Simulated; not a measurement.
Consider the redistribution: `[Cl][SnH2][GeH3]` + `[CH2]1[CH2][GaH]1` → `[Cl][SnH3]` + `[GeH3][CH]1[CH2][GaH]1`.

Gas-phase electronic energies from the program, PBE0-D4/def2-TZVP geometries. CCSD(T)/CBS is the MP2 limit (def2-TZVPP, def2-QZVPP) plus CCSD(T) − MP2 in def2-TZVPP, frozen cores. DFT in def2-TZVPP. HSE06 is defined as in plane-wave codes. Elements past krypton have def2 core potentials. For Ga, Ge, Sn outer-core shells are correlated without core-valence functions, which leaves a few kJ/mol of doubt a bond. Scalar relativity is left out up to krypton.

| species | HSE06 energy (Eh) |
| --- | --- |
| `[Cl][SnH2][GeH3]` | -2754.13835 |
| `[CH2]1[CH2][GaH]1` | -2003.66439 |
| `[Cl][SnH3]` | -676.17742 |
| `[GeH3][CH]1[CH2][GaH]1` | -4081.61957 |

Problem. Work out ΔE.

Solution. ΔE = (-676.17742) + (-4081.61957) − (-2754.13835) − (-2003.66439) = 0.00575 Eh = +0.16 eV. CCSD(T)/CBS gives +0.05 eV.

Largest T1 diagnostic among the species: 0.016.

From BLYP to BHLYP (50 % exact exchange), in def2-TZVPP and without D4, ΔE moves by +0.22 eV. At CCSD(T), def2-SVP lies +0.05 eV from the extrapolated value and def2-TZVPP +0.01 eV. Leaving LDA and LC-ωPBE aside and taking each functional with its dispersion term where it has one, the values, not all of them listed here, spread over 0.49 eV, from BLYP-D4 to ωB97X-V.

Wall times of runs on species here (5 to 11 atoms): BLYP-D4/def2-TZVPP single point (4 runs), 0.95 to 3.2 s each; CCSD(T)/def2-SVP single point (4 runs), 0.65 to 17 s each; PBE0-D4/def2-TZVP relaxation (4 runs), 5.5 to 62 s each; PBE0-D4/def2-TZVP vibrational analysis (4 runs), 15 s to 3.8 min each. They ran on 2 to 4 threads of AMD EPYC 9B14 or Arm Neoverse V1 (where recorded). Some hosts were shared, and the program was a development build.
